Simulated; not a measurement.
Reactions of `C[O][Ga]([OH])[Cl]`.

Isolated molecules relaxed with PBE0-D4/def2-TZVP; ΔE leaves out vibrations. CCSD(T)/CBS is the MP2 limit (def2-TZVPP, def2-QZVPP) plus CCSD(T) − MP2 in def2-TZVPP, frozen cores. This one scheme is used for every species, atoms too. Open shells (•) are unrestricted, without spin–orbit coupling. Spin–orbit coupling would lower the free atoms: a little for Cl. Elements past krypton have def2 core potentials. Bonds to Ga, In are less sure, by a few kJ/mol each and by 10 to 20 or more in all where they break to atoms, as the def2 sets lack core-valence functions. Scalar relativity is left out up to krypton. Each species was taken in one conformer, which may not be the lowest.

Problem. Order these by ΔE at CCSD(T)/CBS, lowest first. (Estimate.)
A. `C[O][Ga]([OH])[Cl]` + H₂ → `C[O][GaH][OH]` + HCl
B. `C[O][Ga]([OH])[Cl]` + NH₃ → `C[O][Ga]([NH2])[Cl]` + H₂O
C. `C[O][Ga]([OH])[Cl]` + `C[SiH3]` → `C[O][Ga]([OH])[CH2][SiH3]` + HCl
D. `C[O][Ga]([OH])[Cl]` → Cl• + `C[O][Ga][OH]`•
E. `C[O][Ga]([OH])[Cl]` + `O[SiH3]` → `[OH][Ga]([Cl])[O][SiH3]` + CH₃OH
F. `C[O][Ga]([OH])[Cl]` + `CCCC#N` → `CCC(C)C#N` + `[OH][Ga]([OH])[Cl]`
G. `C[O][Ga]([OH])[Cl]` + `C[CH2][InH2]` → `C[CH](C)[InH2]` + `[OH][Ga]([OH])[Cl]`
H. `C[O][Ga]([OH])[Cl]` → `[CH2]` (triplet) + `[OH][Ga]([OH])[Cl]`

Solution. F (-67.4 kJ/mol), G (-56.7 kJ/mol), E (-17.2 kJ/mol), B (+9.6 kJ/mol), A (+90.5 kJ/mol), C (+102.2 kJ/mol), H (+374.4 kJ/mol), D (+449.6 kJ/mol).

Largest T1 diagnostic: 0.017, for `C[O][Ga][OH]`•.

Wall times of runs on species here (2 to 15 atoms): PBE0-D4/def2-TZVPP single point (19 runs), 0.05 to 16 s each on 2 to 4 threads, plus one NVIDIA H100 GPU for 2 of the runs; PBE0-D4/def2-TZVP vibrational analysis (15 runs), 0.15 s to 10 min each on 2 to 4 threads, plus one NVIDIA H100 GPU for 3 of the runs. They ran on various AMD EPYC and Arm Neoverse processors (where recorded). Some hosts and some GPUs were shared, so the times are rough. The program was a development build.
